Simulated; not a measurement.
Fr51+, 36 electrons, occupied as [Kr] (the NIST ground configuration).

Method: non-relativistic Kohn-Sham, LDA (Slater exchange, Perdew-Wang correlation), spin-unpolarised, spherical densities, point nucleus; relativity is left out, which matters for an element this heavy; computed with a radial shooting solver on a logarithmic mesh with Libxc functionals.

Energy parts (eV):
total: -559461.08
kinetic: 559364.82
electron-nucleus: -1219523.73
Hartree: 108303.53
exchange-correlation: -7605.70

Orbitals (lengths in bohr, moments of r in powers of bohr; r(90%) holds 90 % of the orbital's charge):
orbital  occ.  eigenvalue (eV)       <r^4>  r(90%)
1s          2        -92027.00   4.116e-07  0.0309
2s          2        -17959.50  0.00006457   0.112
2p          6        -17440.30  0.00004013  0.0991
3s          2        -6299.938    0.001956   0.260
3p          6        -6057.877    0.001692   0.252
3d         10        -5614.560    0.001070   0.226
4s          2        -3075.981     0.02550   0.490
4p          6        -2966.872     0.02477   0.488

The highest occupied level is 4p at -2966.9 eV. The electron density at the nucleus is 4.745e+05 e/bohr^3. Virial ratio -V/T = 2.00017. Summed over all electrons, <r^2> = 1.638 bohr^2, which gives a Langevin (diamagnetic) susceptibility term of -1.3 x 10^-6 cm^3/mol.

Time and hardware: the calculation behind this took 0.11 s of wall time on one thread (processor not recorded).
